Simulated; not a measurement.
Pu V, configuration [Rn] 5f4.

Method: scalar-relativistic Kohn-Sham, BLYP, spin-unpolarised, spherical densities, finite nucleus; Fermi nuclear charge, rms radius 5.8948 fm; computed with a radial shooting solver on a logarithmic mesh with Libxc functionals.

Energy parts (eV):
part                       energy
total                  -804033.38
kinetic                 952884.18
electron-nucleus      -2038125.46
Hartree                 294550.28
exchange-correlation    -13342.38

Orbitals (lengths in bohr, moments of r in powers of bohr):
orbital  occ.  eigenvalue (eV)   <1/r>
1s          2        -122228.2   127.4
2s          2        -23080.68   30.06
2p          6        -19051.98   24.83
3s          2        -5900.533   11.06
3p          6        -4787.433   9.598
3d         10        -3849.738   8.882
4s          2        -1553.875   4.836
4p          6        -1190.353   4.234
4d         10        -834.3466   3.824
4f         14        -461.0622   3.484
5s          2        -380.9717   2.200
5p          6        -267.0132   1.894
5d         10        -149.4799   1.581
6s          2         -89.3083  0.9588
6p          6         -60.6268  0.7770
5f          4         -42.8745   1.066

The highest occupied level is 5f at -42.874 eV. The density falls to 0.001 e/bohr^3 at r = 3.37 bohr. Summed over all electrons, <r^2> = 47.04 bohr^2, which gives a Langevin (diamagnetic) susceptibility term of -37.3 x 10^-6 cm^3/mol.

Cost: the calculation behind this took 0.17 s of wall time on one thread (processor not recorded).
